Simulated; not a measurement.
Results of a calculation; reference values are marked as such.
All-electron atom: Rn XLIX in [Kr] 4d2.

Code: a radial shooting solver on a logarithmic mesh with Libxc functionals. Model: non-relativistic Kohn-Sham, LB94 model potential, spin-polarised, spherical densities, point nucleus; open shells are filled with parallel spins first (spin-orbit coupling, left out, can overturn this in heavy ions); relativity is left out, which matters for an element this heavy.

Energy parts (hartree):
part                   energy
kinetic            20269.6596
electron-nucleus  -44383.1407
Hartree             4156.9155
(The LB94 potential has no energy functional, so no total or exchange-correlation energy is given.)

Orbitals (lengths in bohr, moments of r in powers of bohr; <r^-3> diverges for s and p1/2):
| orbital | occ. | eigenvalue (hartree) | <r^-3> | <r^2> |
|---|---|---|---|---|
| 1s up | 1 | -3304.144 | - | 0.0004128 |
| 1s down | 1 | -3304.149 | - | 0.0004128 |
| 2s up | 1 | -638.1025 | - | 0.006357 |
| 2s down | 1 | -638.0515 | - | 0.006356 |
| 2p up | 3 | -619.2671 | 22900 | 0.004674 |
| 2p down | 3 | -619.2410 | 22900 | 0.004673 |
| 3s up | 1 | -220.0143 | - | 0.03757 |
| 3s down | 1 | -220.0301 | - | 0.03758 |
| 3p up | 3 | -211.1429 | 5267 | 0.03430 |
| 3p down | 3 | -211.1382 | 5260 | 0.03431 |
| 3d up | 5 | -194.8153 | 949.7 | 0.02599 |
| 3d down | 5 | -194.7607 | 948.9 | 0.02601 |
| 4s up | 1 | -105.5595 | - | 0.1435 |
| 4s down | 1 | -105.3696 | - | 0.1434 |
| 4p up | 3 | -101.5630 | 1729 | 0.1407 |
| 4p down | 3 | -101.3789 | 1733 | 0.1406 |
| 4d up | 2 | -94.49554 | 303.0 | 0.1312 |
| 4d down | 0 | -94.33833 | 304.6 | 0.1310 |

The highest occupied level is 4d up at -2571.4 eV. The spin density at the nucleus is -1.932 e/bohr^3 (1s 0.512, 2s -5.089, 3s 5.849, 4s -3.204). Summed over all electrons, <r^2> = 1.976 bohr^2, which gives a Langevin (diamagnetic) susceptibility term of -1.56 x 10^-6 cm^3/mol. For comparison, the ionisation energy in NIST's Atomic Spectra Database is 2606 eV (theoretical). In exact Kohn-Sham theory the highest level is minus the ionisation energy, but local and semilocal functionals leave it too shallow, through self-interaction and a potential that decays too fast; potentials with the right tail come closer. The density falls to 0.001 e/bohr^3 at r = 0.92 bohr. The electron density at the nucleus is 4.587e+05 e/bohr^3. Spin moment in Bohr magnetons: 2.

The calculation behind this took 0.22 s on one thread (processor not recorded).
